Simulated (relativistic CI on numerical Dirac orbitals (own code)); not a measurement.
Level scheme of Lr⁶⁴⁺

Calculated at this level of theory: Dirac-Coulomb-Breit CI, orbitals from a KLI potential per configuration, a model potential for QED, unscaled Slater integrals (own radial code, finite nucleus).

CI space (outside the closed core [Ar] 3d10): 4s²4p⁶4d³, 4s²4p⁶4d²4f, 4s²4p⁵4d⁴, 4s²4p⁵4d³4f, 4s4p⁶4d⁴, 4s4p⁶4d³4f, 4s²4p⁶4d4f5s, 4s²4p⁶4d²5s, 4s²4p⁶4d²5p, 4s²4p⁵4d³5s, 4s²4p⁶4d²5f, 4p⁶4d⁴4f, 4s²4p⁶4d5s5p, 4s4p⁶4d²4f5s, 4s²4p⁶4d²6s, 4s²4p⁶4d²6p, 4s²4p⁶4d²6f, 4s²4p⁶4d²7p, 4s²4p⁶4d4f², 4s²4p⁶4f³, 4s²4p⁵4d4f³, 4s4p⁶4d4f³, 4s²4p⁶4f²5s, 4p⁶4d⁵, 4p⁵4d⁶, 4p⁵4d⁵4f, 4s²4p⁶4d5s², 4s²4p⁶4f5s², 4s²4p⁵4d4f5s², 4s4p⁶4d4f5s². Double excitations out of closed p, d and f shells are left out; levels of such configurations are missing from the list, as are those of other unlisted configurations, and high levels can miss mixing partners. These lack a partner that the ground configuration has and come out too high: 4s²4p⁶4d²5p, 4s²4p⁵4d³5s, 4s²4p⁶4d²5f, 4s²4p⁶4d²6s, 4s²4p⁶4d²6p.

The lowest level is 4s²4p⁶4d³ ²D3/2, with 43 % of that term; Hund's rules for 4s²4p⁶4d³ give ⁴F with J = 3/2, of which the calculation keeps J, while another term leads.

```csv
No.,Configuration,Term,J,E (eV),%,Next component (%),Landé g
1,4s²4p⁶4d³,²D,3/2,0.000,43,38 ⁴F,0.758
2,4s²4p⁶4d³,⁴F,5/2,98.991,77,19 ²D,1.059
3,4s²4p⁶4d³,⁴P,3/2,102.463,38,35 ⁴F,1.149
4,4s²4p⁶4d³,²H,9/2,105.579,50,40 ²G,1.020
5,4s²4p⁶4d³,²G,7/2,106.059,50,25 ²F,1.027
6,4s²4p⁶4d³,⁴P,1/2,106.198,55,44 ²P,1.766
7,4s²4p⁶4d³,²D,5/2,122.018,52,25 ²F,1.195
8,4s²4p⁶4d³,⁴F,7/2,203.655,73,24 ²G,1.140
9,4s²4p⁶4d³,⁴F,9/2,207.190,47,39 ²H,1.126
10,4s²4p⁶4d³,⁴P,3/2,210.077,40,36 ²D,1.091
11,4s²4p⁶4d³,⁴P,5/2,212.014,49,30 ²D,1.337
12,4s²4p⁶4d³,²P,1/2,212.168,55,44 ⁴P,1.550
13,4s²4p⁶4d³,²H,11/2,213.201,99,1 4s²4p⁵4d³4f ²H,1.080
14,4s²4p⁶4d³,²F,7/2,218.695,73,25 ²G,1.071
15,4s²4p⁶4d³,²F,5/2,219.089,46,41 ²D,1.066
16,4s²4p⁶4d³,²D,3/2,232.725,85,11 ²P,0.841
17,4s²4p⁵4d⁴,²P°,3/2,278.815,20,20 ⁴P°,1.381
18,4s²4p⁶4d³,²G,9/2,312.039,46,43 ⁴F,1.176
19,4s²4p⁶4d³,²P,3/2,320.610,46,35 ²D,1.173
20,4s²4p⁶4d³,²D,5/2,327.219,57,20 ²F,1.177
21,4s²4p⁵4d⁴,⁴D°,5/2,372.439,29,21 ⁶D°,1.455
22,4s²4p⁵4d⁴,⁴P°,1/2,378.394,27,25 ²P°,1.686
23,4s²4p⁵4d⁴,²D°,3/2,379.325,26,22 ⁴F°,1.292
24,4s²4p⁵4d⁴,²F°,7/2,379.401,25,23 ⁴D°,1.206
25,4s²4p⁵4d⁴,⁴F°,9/2,379.675,27,22 ²G°,1.175
26,4s²4p⁵4d⁴,²H°,11/2,383.118,30,29 ⁴G°,1.132
27,4s²4p⁵4d⁴,²G°,7/2,384.901,21,21 ²F°,1.099
28,4s²4p⁵4d⁴,²F°,5/2,388.153,24,22 ²D°,1.035
29,4s²4p⁵4d⁴,⁴D°,3/2,391.807,21,17 ⁴P°,1.369
30,4s²4p⁵4d⁴,⁴D°,5/2,393.375,22,18 ²D°,1.203
31,4s²4p⁵4d⁴,²G°,9/2,395.606,32,20 ⁴F°,1.110
32,4s²4p⁵4d⁴,²F°,7/2,397.881,25,23 ⁴F°,1.129
33,4s²4p⁵4d⁴,²F°,5/2,398.463,26,19 ⁴G°,0.890
34,4s²4p⁵4d⁴,²D°,3/2,404.226,27,20 ⁴F°,0.824
35,4s²4p⁵4d⁴,⁴D°,1/2,405.093,25,22 ²P°,0.744
36,4s²4p⁶4d²4f,⁴H°,7/2,419.001,44,40 ²G°,0.816
37,4s²4p⁶4d²4f,⁴I°,9/2,420.159,56,33 ²H°,0.814
38,4s²4p⁶4d²4f,²P°,1/2,439.127,30,17 4s²4p⁵4d⁴ ⁴D°,0.732
39,4s²4p⁶4d²4f,²F°,5/2,441.297,41,29 ⁴G°,0.848
40,4s²4p⁶4d²4f,²F°,7/2,458.111,23,18 ⁴G°,1.086
41,4s²4p⁶4d²4f,⁴F°,5/2,460.767,20,19 ⁴D°,1.154
42,4s²4p⁶4d²4f,⁴I°,11/2,461.968,27,24 ²H°,1.020
43,4s²4p⁶4d²4f,⁴P°,3/2,462.057,21,19 ⁴D°,1.415
44,4s²4p⁶4d²4f,⁴H°,9/2,462.511,28,23 ²G°,1.043
45,4s²4p⁶4d²4f,²D°,3/2,468.909,27,17 ⁴F°,0.872
46,4s²4p⁵4d⁴,⁶D°,7/2,473.216,27,20 ⁶F°,1.357
47,4s²4p⁶4d²4f,²F°,5/2,473.892,28,25 ⁴G°,0.856
48,4s²4p⁵4d⁴,⁶D°,9/2,474.410,26,15 ⁴H°,1.246
49,4s²4p⁵4d⁴,⁴P°,1/2,477.953,33,27 ⁴D°,1.576
50,4s²4p⁶4d²4f,²F°,7/2,478.640,23,19 4s²4p⁵4d⁴ ⁴D°,1.193
51,4s²4p⁵4d⁴,⁴G°,11/2,479.292,34,24 ⁴H°,1.190
52,4s²4p⁵4d⁴,⁴F°,3/2,480.044,29,22 ²P°,1.263
53,4s²4p⁵4d⁴,⁶P°,5/2,480.693,23,21 ⁴F°,1.352
54,4s²4p⁵4d⁴,⁴I°,13/2,482.695,45,43 ⁴H°,1.145
55,4s²4p⁵4d⁴,²G°,7/2,483.777,22,22 ⁴F°,1.052
56,4s²4p⁵4d⁴,⁴G°,11/2,484.639,30,27 ²I°,1.150
57,4s²4p⁵4d⁴,²K°,15/2,485.639,56,44 ⁴I°,1.115
58,4s²4p⁵4d⁴,²G°,9/2,485.669,31,19 ⁶F°,1.153
59,4s²4p⁵4d⁴,⁴F°,7/2,485.937,26,16 ⁴D°,1.232
60,4s²4p⁵4d⁴,⁴F°,5/2,486.640,22,20 ²D°,1.091
61,4s²4p⁵4d⁴,⁴P°,3/2,488.628,24,17 ⁴D°,1.451
62,4s²4p⁵4d⁴,²H°,9/2,488.738,39,21 ⁴G°,1.073
63,4s²4p⁵4d⁴,²F°,5/2,489.701,25,21 ⁴D°,1.179
64,4s²4p⁵4d⁴,²I°,13/2,492.586,56,28 ⁴H°,1.088
65,4s²4p⁵4d⁴,⁴D°,7/2,492.878,24,19 ⁴G°,1.127
66,4s²4p⁵4d⁴,²F°,5/2,493.364,25,17 ⁴G°,1.064
67,4s²4p⁵4d⁴,⁴G°,9/2,493.588,32,29 ²G°,1.114
68,4s²4p⁵4d⁴,²H°,11/2,493.940,47,25 ⁴H°,1.080
69,4s²4p⁵4d⁴,²D°,3/2,495.900,42,32 ⁴F°,0.819
70,4s²4p⁵4d⁴,⁴G°,7/2,498.501,28,16 ²F°,1.083
```

Energies count from the lowest computed level; ° marks odd parity.

The mean weight of the leading LS term, summed over parents, in these 70 levels is 37 %, and that of the leading jj configuration (from the same eigenvectors) 92 %, so jj coupling describes them better and the LS labels are nominal.

At this charge energies of transitions that change n are usually good to better than 1 %, and those within a shell (Δn = 0) to a few per cent.

LS names give the leading component of a level, which can be under half, so a name can repeat, a term be missing and a line seem to break the LS rules.

The calculation behind this took 7.5 s on one thread of AMD EPYC 9R45 (Zen 5). The host was shared with other jobs.
